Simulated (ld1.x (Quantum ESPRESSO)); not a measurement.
## Debugging a pseudopotential input (Bi (Z = 83), ld1.x (Quantum ESPRESSO) 7.5)

Command:

```bash
ld1.x < Bi.in > Bi.out
```

Input:

```
&input
   title='Bi', zed=83., rel=2, dft='PZ', iswitch=3,
   config='[Ar] 4f14 5d10 6s2 6p3', rel_dist='average',
   nld=5, rlderiv=2.25, eminld=-4.0, emaxld=5.0, deld=0.02
 /
 &inputp
   pseudotype=2, tm=.true., lloc=2,
   nlcc=.true., rcore=1.35,
   file_pseudopw='Bi.UPF', file_wfcaegen='ae.wfc', file_wfcncgen='nc.wfc', file_beta='beta', file_chi='chi'
 /
3
6S  1  0   2.00   0.00  1.85  1.85  0.0
6P  2  1   3.00   0.00  2.05  2.05  0.0
5D  3  2  10.00   0.00  1.70  1.70  0.0
 &test
   configts(1)='5d10 6s2 6p3'
 /
```

This is an input that runs to its end, with one change: core typed as [Ar] in place of [Xe]. The unchanged file is no sound one. Note: ghost states, extra bound levels that the all-electron valence spectrum of the same l lacks: s at -107.1 eV, p3/2 at -29.1 eV, p1/2 at -14.0 eV. A true bound ghost makes a file unfit for plane-wave use. The potential misses its own reference levels by up to 1.8 eV, so it is not fit for use.

Problem. How does the run end?

Solution. The program stops in the test that follows the generation: "run_pseudo: Errors in PS-KS equation".

```
      Wfc   6P  rcut= 2.026  Using Troullier-Martins method

     ------------------- End of pseudopotential generation -------------------

     Computing logarithmic derivative in   2.25337

       Warning: n=1, l=0 expected 0 nodes, found 1
       Setting wfc to zero for this iteration
       (This warning will only be printed once per wavefunction)

       Warning: n=2, l=1 expected 0 nodes, found 1
       Setting wfc to zero for this iteration
       (This warning will only be printed once per wavefunction)

 %%%%%%%%%%%%%%%%%%%%%%%%%%%%%%%%%%%%%%%%%%%%%%%%%%%%%%%%%%%%%%%%%%%%%%%%%%%%%%
     Error in routine run_pseudo (1):
     Errors in PS-KS equation
 %%%%%%%%%%%%%%%%%%%%%%%%%%%%%%%%%%%%%%%%%%%%%%%%%%%%%%%%%%%%%%%%%%%%%%%%%%%%%%

     stopping ...
```

Of two timed runs behind this (1 unconverged or failed), the shorter lasted 1.1 s of wall time and the longer 6.7 s, on one thread (processor not recorded).
